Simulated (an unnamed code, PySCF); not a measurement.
Ce(NC)3 in two programs

Ce(NC)3 (singlet in the valence; each metal's 4f electrons, 1 of them, lie in its core potential, out of spins and levels), relaxed with PySCF 2.14.0, RKS r2SCAN, Ce lcecp-1-SVP with ECP47, N def2-SVP, C def2-SVP; non-relativistic Hamiltonian with scalar-relativistic core potentials where named; density fitting; no spin-orbit coupling:

```xyz
7

Ce    0.0000    0.0000    0.0000
N     2.3241    0.0000    0.0000
C     3.5152    0.0000    0.0000
N    -1.1620    2.0127    0.0000
C    -1.7576    3.0443    0.0000
N    -1.1620   -2.0127    0.0000
C    -1.7576   -3.0443    0.0000
```

There the HOMO–LUMO gap is 3.68 eV. The 4f levels lie in the core potential and are missing.

The same geometry by the unnamed code (PBE, PAW with the 4f shell of lanthanides and the 5f shell of actinides in the valence, a periodic box with 9 Å of vacuum; gaps over both spins; site moments in spheres, but by Gaussian weights under spin-orbit coupling, so that the two can't be compared; unpaired electrons at the start: 1, along z under spin-orbit coupling; the open shells may stand above their lowest state):

```tsv
spin-orbit coupling	U on f (eV)	gap (eV)	spin moment on Ce1 (μB)	orbital moment of its f shell (μB)	largest force component (eV/Å)
without	5	2.89	0.93	–	0.18
```

(1) What does the run without spin-orbit coupling and with U = 0 eV give?

Semilocal functionals tend to give orbital moments well under those of Hund's rules.

Without U the plane-wave gap ends on 4f levels, which the Gaussian run lacks; U moves filled and empty 4f levels apart, though the lowest empty ones can remain 4f.

The spin-orbit runs use fully relativistic datasets of their own, so changes of a few hundredths of an eV needn't come from the coupling.

No frequency check is given that shows the relaxed geometry to be a minimum. An lcecp potential fixes the number of 4f electrons, so in runs with it no electron can move into or out of that shell.

## Answers

(1) gap (eV): 0.26, spin moment on Ce1 (μB): 0.94, largest force component (eV/Å): 0.35. It took 53 s on 2 threads of Arm Neoverse V1, on a shared host, peak memory 1.4 GiB.
